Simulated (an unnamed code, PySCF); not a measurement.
This triplet is an excited state, 2.62 eV above the relaxed singlet at the level frozen-core CCSD(T)/cc-pVTZ // B3LYP-D3(BJ)/def2-TZVP (unnamed code).

B3LYP has the VWN-RPA correlation part, as in Gaussian. 

The numbers are results of B3LYP-D3(BJ)/def2-TZVP (PySCF), not measurements.

```python
import json, numpy as np
from pyscf import gto, dft
from fastk import lowrank_exchange
atoms = """
N     -0.768274     0.040040    -0.221768
Ge     0.806213    -0.145816     0.805773
Cl     2.648187     0.069370    -0.380512
H     -1.343200     0.832730     0.045792
H     -1.342926    -0.796323    -0.249285
"""
def scf(charge, spin, dm0=None):
    mol = gto.M(atom=atoms, basis='def2-tzvp', ecp={}, charge=charge, spin=spin, verbose=4, max_memory=1680)
    mf = dft.KS(mol, xc='b3lyp').density_fit(auxbasis="def2-universal-jkfit")
    mf.disp = 'd3bj'
    mf.grids.level = 3
    mf.conv_tol = 1e-8
    mf.max_cycle = 60
    mf.kernel(dm0)
    if not mf.converged:
        mf = mf.newton().run(mf.mo_coeff, mf.mo_occ).undo_soscf()
    return mf
mf = scf(0, 2)
lowrank_exchange(mf)  # same exchange matrices as the stock routine, built faster for response steps
mo, _, stable, _ = mf.stability(return_status=True)
if not stable:
    mf.kernel(mf.make_rdm1(mo, mf.mo_occ))
e, occ = np.ravel(mf.mo_energy), np.ravel(mf.mo_occ)
ev = 27.211386245988
occupied, empty = np.sort(e[occ > 0]) * ev, np.sort(e[occ == 0]) * ev
print("highest occupied levels (eV):", np.round(occupied[-6:], 3))
print("lowest empty levels (eV):", np.round(empty[:6], 3))
res = dict(converged=bool(mf.converged), energy=mf.e_tot, dispersion=float(mf.get_dispersion()) if mf.do_disp() else 0.0, nlc=bool(mf.do_nlc()), nao=mf.mol.nao, cycles=mf.cycles,
           occupied=occupied[-8:].tolist(), empty=empty[:8].tolist(), dipole=mf.dip_moment().tolist(), s2=float(mf.spin_square()[0]),
           mulliken=mf.mulliken_pop(verbose=3)[1].tolist(), meta_lowdin=mf.mulliken_meta(verbose=3)[1].tolist())
res["spin_pop"] = mf.mulliken_spin_pop(verbose=3)[1].tolist()
json.dump(res, open("result.json", "w"))
```

Output (fastk is a local helper that only speeds up exchange builds; the second block of atomic charges is the meta-Löwdin one):

```
nuclear repulsion = 237.588541721882
number of shells = 48
number of NR pGTOs = 225
number of NR cGTOs = 128
basis = def2-tzvp
ecp = {}

******** <class 'pyscf.df.df_jk.DFUKS'> ********
method = DFUKS
initial guess = minao
damping factor = 0
level_shift factor = 0
DIIS = <class 'pyscf.scf.diis.CDIIS'>
diis_start_cycle = 1
diis_space = 8
diis_damp = 0
SCF conv_tol = 1e-08
SCF conv_tol_grad = None
SCF max_cycles = 60
direct_scf = False
number electrons alpha = 30  beta = 28
XC library pyscf.dft.libxc version 7.1.2
    S. Lehtola, C. Steigemann, M. J. T. Oliveira, and M. A. L. Marques,  SoftwareX 7, 1–5 (2018)
XC functionals = b3lyp
    P. J. Stephens, F. J. Devlin, C. F. Chabalowski, and M. J. Frisch,  J. Phys. Chem. 98, 11623 (1994)
radial grids:
    Treutler-Ahlrichs [JCP 102, 346 (1995); DOI:10.1063/1.469408] (M4) radial grids

becke partition: Becke, JCP 88, 2547 (1988); DOI:10.1063/1.454033
grids dens level: 3
symmetrized grids: False
small_rho_cutoff = 0
tot grids = 73040
******** <class 'pyscf.df.df.DF'> ********
auxbasis = def2-universal-jkfit
Calc dispersion correction with DFTD3.
Parameters: xc=b3lyp, version=d3bj, atm=False
init E= -2592.70483167932
  alpha nocc = 30  HOMO = -0.105643446092721  LUMO = -0.0224516216841381
  beta  nocc = 28  HOMO = -0.337764991959549  LUMO = -0.241778932100839

WARN: HOMO -0.105643446092721 >= LUMO -0.241778932100839

cycle= 1 E= -2593.15699457697  delta_E= -0.452  |g|= 0.558  |ddm|= 1.46
  alpha nocc = 30  HOMO = -0.192521928509013  LUMO = 0.00167152980233425
  beta  nocc = 28  HOMO = -0.247706932610989  LUMO = -0.167708796161332
  HOMO = -0.192521928509  LUMO = -0.167708796161  gap/eV = 0.67520
cycle= 2 E= -2592.99848994127  delta_E= 0.159  |g|= 0.86  |ddm|= 0.855
  alpha nocc = 30  HOMO = -0.159242531146216  LUMO = -0.00586566081265852
  beta  nocc = 28  HOMO = -0.309651455387812  LUMO = -0.179148444128806

WARN: HOMO -0.159242531146216 >= LUMO -0.179148444128806

cycle= 3 E= -2593.22643502025  delta_E= -0.228  |g|= 0.141  |ddm|= 0.626
  alpha nocc = 30  HOMO = -0.166765565411708  LUMO = 0.00325348194420505
  beta  nocc = 28  HOMO = -0.29924821154219  LUMO = -0.173745716776381

WARN: HOMO -0.166765565411708 >= LUMO -0.173745716776381

cycle= 4 E= -2593.23575375269  delta_E= -0.00932  |g|= 0.0474  |ddm|= 0.139
  alpha nocc = 30  HOMO = -0.170644626019989  LUMO = 0.00150590825635541
  beta  nocc = 28  HOMO = -0.303589601904014  LUMO = -0.175909013093673

WARN: HOMO -0.170644626019989 >= LUMO -0.175909013093673

cycle= 5 E= -2593.23658644811  delta_E= -0.000833  |g|= 0.0175  |ddm|= 0.0459
  alpha nocc = 30  HOMO = -0.168848265406304  LUMO = 0.00260553713388218
  beta  nocc = 28  HOMO = -0.3034917788623  LUMO = -0.173301410243923

WARN: HOMO -0.168848265406304 >= LUMO -0.173301410243923

cycle= 6 E= -2593.23676059696  delta_E= -0.000174  |g|= 0.00438  |ddm|= 0.0196
  alpha nocc = 30  HOMO = -0.168659482542896  LUMO = 0.0023019701330832
  beta  nocc = 28  HOMO = -0.303395279957514  LUMO = -0.172843163443602

WARN: HOMO -0.168659482542896 >= LUMO -0.172843163443602

cycle= 7 E= -2593.236773038  delta_E= -1.24e-05  |g|= 0.000953  |ddm|= 0.00506
  alpha nocc = 30  HOMO = -0.168858168586496  LUMO = 0.00228734644148515
  beta  nocc = 28  HOMO = -0.303487359696438  LUMO = -0.17293392247894

WARN: HOMO -0.168858168586496 >= LUMO -0.17293392247894

cycle= 8 E= -2593.23677375584  delta_E= -7.18e-07  |g|= 0.000387  |ddm|= 0.00178
  alpha nocc = 30  HOMO = -0.168790527848859  LUMO = 0.00230274663369137
  beta  nocc = 28  HOMO = -0.303433699291156  LUMO = -0.172864242820346

WARN: HOMO -0.168790527848859 >= LUMO -0.172864242820346

cycle= 9 E= -2593.23677385619  delta_E= -1e-07  |g|= 0.000151  |ddm|= 0.000474
  alpha nocc = 30  HOMO = -0.168781230523166  LUMO = 0.0022949579213175
  beta  nocc = 28  HOMO = -0.303442777148579  LUMO = -0.172863365955291

WARN: HOMO -0.168781230523166 >= LUMO -0.172863365955291

cycle= 10 E= -2593.23677387509  delta_E= -1.89e-08  |g|= 8.37e-05  |ddm|= 0.000248
  alpha nocc = 30  HOMO = -0.168774858018409  LUMO = 0.00228830261192165
  beta  nocc = 28  HOMO = -0.303440777100272  LUMO = -0.172864056038065

WARN: HOMO -0.168774858018409 >= LUMO -0.172864056038065

cycle= 11 E= -2593.23677388131  delta_E= -6.22e-09  |g|= 2.32e-05  |ddm|= 0.000148
  alpha nocc = 30  HOMO = -0.168770554495765  LUMO = 0.00228568262250865
  beta  nocc = 28  HOMO = -0.303442359888722  LUMO = -0.172863407337687

WARN: HOMO -0.168770554495765 >= LUMO -0.172863407337687

Extra cycle  E= -2593.23677388132  delta_E= -1.5e-11  |g|= 2.88e-05  |ddm|= 4.42e-05
converged SCF energy = -2593.23677388132  <S^2> = 2.0060705  2S+1 = 3.0040443
uhf_internal: lowest eigs of H = [0.16967699 0.19363112 0.21354902]
<class 'pyscf.df.df_jk.DFUKS'> wavefunction is stable in the internal stability analysis
highest occupied levels (eV): [-8.922 -8.709 -8.684 -8.257 -7.496 -4.592]
lowest empty levels (eV): [-4.704 -1.675 -0.383  0.062  0.122  0.616]
Calc dispersion correction with DFTD3.
Parameters: xc=b3lyp, version=d3bj, atm=False
Dipole moment(X, Y, Z, Debye): -3.28566, -0.16774,  0.92301
 ** Mulliken atomic charges   ( Nelec_alpha | Nelec_beta ) **
charge of  0N =     -0.50259  (     3.92813      3.57446 )
charge of  1Ge =      0.28876  (    16.56779     15.14345 )
charge of  2Cl =     -0.27530  (     8.75060      8.52470 )
charge of  3H =      0.24456  (     0.37674      0.37869 )
charge of  4H =      0.24456  (     0.37674      0.37870 )
 ** Mulliken pop alpha/beta on meta-lowdin orthogonal AOs **
 ** Mulliken atomic charges   ( Nelec_alpha | Nelec_beta ) **
charge of  0N =     -0.53761  (     3.96035      3.57726 )
charge of  1Ge =      0.30045  (    16.54115     15.15840 )
charge of  2Cl =     -0.25045  (     8.74164      8.50881 )
charge of  3H =      0.24381  (     0.37843      0.37776 )
charge of  4H =      0.24381  (     0.37843      0.37776 )
 ** Mulliken Spin Density (per atom)  **
spin density of  0 N =      0.35367
spin density of  1 Ge =      1.42434
spin density of  2 Cl =      0.22589
spin density of  3 H =     -0.00195
spin density of  4 H =     -0.00195
```

Cost: roughly 80 core-seconds.
